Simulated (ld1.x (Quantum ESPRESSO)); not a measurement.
## lutetium: TM semilocal pseudisation with LDA (PZ), scalar-relativistic reference atom.

- Element: Lu (Z = 71)
- Generator: ld1.x (Quantum ESPRESSO) 7.5
- Type: norm-conserving Troullier–Martins (semilocal form)
- Functional: LDA (PZ)
- Relativity: scalar-relativistic
- Frozen core: [Kr] 4d10 5s2
- Valence charge: 23
- Reference configuration: 4f14 5p6 5d1 6s2 6p0
- Partial waves: 6s (bound): rc 3.25 bohr; 5d (bound): rc 1.95 bohr; 4f (bound): rc 1.05 bohr; 5p (bound): rc 1.40 bohr
- Local potential: the p channel
- Core correction: Bessel-smoothed model core inside 0.75 bohr

All-electron outer shells of the reference configuration (LDA (PZ), scalar-relativistic, ld1.x):

| shell | level (eV) | outermost node (bohr) | outermost maximum (bohr) |
| --- | --- | --- | --- |
| 4d | -191.71 | 0.23 | 0.48 |
| 5s | -61.19 | 0.57 | 1.04 |
| 5p | -31.78 | 0.61 | 1.19 |
| 4f | -9.81 | – | 0.47 |
| 6s | -4.81 | 1.41 | 3.00 |
| 5d | -1.92 | 0.68 | 1.84 |
| 6p | -1.40 | 1.73 | 4.32 |

Calculated quality:

```
Largest excitation error : -257 meV (all-electron minus pseudo) for 4f13 5p6 5d1 6s2 6p0, out of 7 test configurations
```

A Bessel basis up to 400 Ry misses an occupied level by 0.02 Ry, so cutoffs and ghosts were not judged.

Generation and tests took about 3 s on one core of a shared server CPU.
